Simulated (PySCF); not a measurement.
## Finite-field polarisability of Br (bromine, neutral)

[Ar] 3d10 4s2 4p5, 2P determinant. All numbers are calculated (PySCF 2.14, scalar relativity by spin-free X2C-1e, in ANO-RCC-VTZP (6s5p3d1f, 43 functions)). Frozen: [Ar] 3d10. Energy changes in a uniform field (μhartree):

```csv
axis,F (au),HF,MP2,CCSD,CCSD(T)
x,0.0036,-101.323,-101.817,-101.753,-101.764
x,0.0072,-405.314,-407.289,-407.034,-407.078
y,0.0034,-99.280,-100.092,-100.082,-100.225
y,0.0068,-397.156,-400.401,-400.365,-400.933
```

By symmetry the remaining axis equals y.

Question: Derive α along x at CCSD(T) from the two fields.

Answer: With ΔE = −αF²/2 − γF⁴/24, α = −(16 ΔE(F) − ΔE(2F))/(6F²) = 15.70 bohr³.

Question: And the mean polarisability at each level?

Answer: The components xx, yy, zz at CCSD(T) are 15.70, 17.34, 17.34, the third axis being equal by symmetry to one of the two computed. Means: HF 16.66, MP2 16.78, CCSD 16.78, CCSD(T) 16.79 bohr³. Reference: 21 ± 1 bohr³ (recommended; Schwerdtfeger and Nagle, table of static dipole polarizabilities (2023 update)).

CCSD(T) lies more than 5 % below the reference, which points to too few diffuse and polarisation functions.

The basis has no added diffuse functions, which lowers α.
